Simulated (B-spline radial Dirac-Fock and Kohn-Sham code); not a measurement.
# EELS cross sections of the At N7 (4f7/2) edge

System: neutral astatine in the configuration [Xe] 4f14 5d10 6s2 6p5. The computed values come from a radial finite-basis atomic code: the first Born approximation with generalised oscillator strengths from a Dirac-Hartree-Slater potential (longitudinal and transverse terms; continuum final states only, so no white lines or fine structure). The edge is taken at 210.0 eV (tabulated value).

Generalised oscillator strength df/dE of the whole subshell in 10⁻³ per eV, against momentum transfer:

| q (1/a₀) | 6 eV above | 10 eV above | 40 eV above | 125 eV above |
| --- | --- | --- | --- | --- |
| 0.0400 | 1.67 | 1.62 | 2.19 | 18.1 |
| 0.0527 | 1.67 | 1.62 | 2.19 | 18.1 |
| 0.0695 | 1.67 | 1.63 | 2.20 | 18.1 |
| 0.0916 | 1.67 | 1.63 | 2.20 | 18.1 |
| 0.121 | 1.67 | 1.64 | 2.21 | 18.0 |
| 0.159 | 1.68 | 1.66 | 2.22 | 18.0 |
| 0.210 | 1.68 | 1.68 | 2.24 | 18.0 |
| 0.277 | 1.69 | 1.73 | 2.27 | 17.9 |
| 0.365 | 1.69 | 1.81 | 2.33 | 17.8 |
| 0.481 | 1.71 | 1.95 | 2.43 | 17.6 |
| 0.634 | 1.73 | 2.17 | 2.60 | 17.2 |
| 0.836 | 1.76 | 2.52 | 2.88 | 16.6 |
| 1.10 | 1.79 | 3.02 | 3.30 | 15.6 |
| 1.45 | 1.79 | 3.64 | 3.88 | 14.1 |
| 1.91 | 1.69 | 4.18 | 4.50 | 11.9 |
| 2.52 | 1.40 | 4.23 | 4.81 | 9.16 |
| 3.33 | 0.964 | 3.44 | 4.25 | 6.26 |
| 4.39 | 0.584 | 2.09 | 2.78 | 3.68 |
| 5.78 | 0.399 | 0.991 | 1.31 | 1.75 |
| 7.62 | 0.249 | 0.419 | 0.525 | 0.729 |
| 10.0 | 0.0892 | 0.146 | 0.186 | 0.275 |
| 13.2 | 0.0291 | 0.0507 | 0.0636 | 0.0858 |
| 17.5 | 0.0136 | 0.0222 | 0.0271 | 0.0335 |
| 23.0 | 0.00277 | 0.00553 | 0.00701 | 0.00864 |
| 30.3 | 0.000282 | 0.000766 | 0.00101 | 0.00124 |
| 40.0 | 3.98e-05 | 8.08e-05 | 0.000104 | 0.000131 |

As q goes to zero the values tend to the optical oscillator strength. At 125 eV above the edge the largest value on this grid is at q = 0.0400 per a₀; a free electron at rest would take up the loss of 335 eV at q = 4.96 per a₀, where the Bethe ridge forms once the loss is well above the edge energy.
